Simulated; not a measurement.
Ar3+, 15 electrons, occupied as [Ne] 3s2 3p3 (the NIST ground configuration). Method: Dirac Kohn-Sham, BLYP, spin-unpolarised, spherical densities, finite nucleus; open shells are shared between the two j in proportion to 2j + 1; Fermi nuclear charge, rms radius 3.4274 fm; computed with a radial shooting solver on a logarithmic mesh with Libxc functionals.

Normalised radial functions P(r) = r R(r) (large component), r in bohr:

r          1s1/2    3s1/2
0.005056  0.7021   0.0726
0.006377  0.8629   0.0892
0.008106  1.0611   0.1095
0.01022   1.2856   0.1324
0.01289   1.5422   0.1584
0.01639   1.8373   0.1878
0.02067   2.1416   0.2172
0.02628   2.4575   0.2459
0.03314   2.7363   0.2678
0.04212   2.9579   0.2781
0.05312   3.0629   0.2680
0.06753   3.0128   0.2274
0.08517   2.7818   0.1505
0.1083    2.3578   0.0280
0.1365    1.8178  -0.1262
0.1736    1.2199  -0.3005
0.2189    0.7093  -0.4436
0.2761    0.3402  -0.5085
0.3509    0.1235  -0.4387
0.4426    0.0341  -0.2130
0.5626    0.0061   0.1558
0.7096    0.0007   0.5533
0.902     0.0000   0.8736
1.138     0.0000   0.9843
1.446     0.0000   0.8603
1.824     0.0000   0.5929
2.318     0.0000   0.3077
2.924     0.0000   0.1209
3.717     0.0000   0.0313
4.687     0.0000   0.0053

1s1/2: eigenvalue -3171.5 eV, 0 radial nodes, <r> = 0.0857 bohr, 90 % of the charge inside 0.153 bohr. 3s1/2: eigenvalue -65.397 eV, 2 radial nodes at r = 0.113, 0.512 bohr, <r> = 1.29 bohr, 90 % of the charge inside 1.92 bohr.

Timing: the calculation behind this needed 0.07 s of wall time on one thread (processor not recorded).
